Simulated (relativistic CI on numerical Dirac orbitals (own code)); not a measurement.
# Es XXXIX: q coefficients and field-shift factors

Calculated at this level of theory: Dirac-Coulomb-Breit CI, orbitals from a KLI potential per configuration, derivatives by finite differences, unscaled Slater integrals, QED left out (own radial code, finite nucleus).

Configuration list (outside the closed core [Kr] 4d10): 4f14 5s, 4f14 5p, 4f14 5d, 4f13 5s2, 4f14 5f, 4f12 5s 5p2, 4f13 5s 5p, 4f13 5p2. Levels of other configurations are missing.

With x = (α/α₀)² − 1 an excitation energy changes as ω = ω₀ + qx; K = 2q/ω₀ is the relative enhancement. Terms are leading LS components, so labels can repeat. The field-shift factor is F = δν/δ⟨r²⟩ for the transition from the lowest level.

Lowest level 4f14 5s 2S_1/2.

```csv
Level,ω₀ (cm⁻¹),q (cm⁻¹),K,F (GHz/fm²)
4f14 5p 2P°_1/2,684039,184700,0.54,-6950
4f14 5p 2P°_3/2,1658720,1.638e+06,1.98,-8060
4f13 5s2 2F°_7/2,1921051,-2.218e+06,-2.31,8370
4f13 5s2 2F°_5/2,2066286,-2.085e+06,-2.02,8390
4f13 5s 5p 4D_7/2,2527743,-2.05e+06,-1.62,1450
4f13 5s 5p 2G_7/2,2578518,-2.03e+06,-1.57,1410
4f13 5s 5p 2G_9/2,2578629,-2.037e+06,-1.58,1430
4f13 5s 5p 2D_5/2,2583375,-2.033e+06,-1.57,1410
4f13 5s 5p 4G_5/2,2675014,-1.916e+06,-1.43,1470
4f14 5d 2D_3/2,2696358,1.205e+06,0.894,-7390
4f13 5s 5p 2G_7/2,2725817,-1.903e+06,-1.4,1440
4f13 5s 5p 2D_5/2,2728006,-1.892e+06,-1.39,1430
4f13 5s 5p 4F_3/2,2735463,-1.403e+06,-1.03,794
```

At this charge energies of transitions that change n are usually good to better than 1 %, and those within a shell (Δn = 0) to a few per cent.
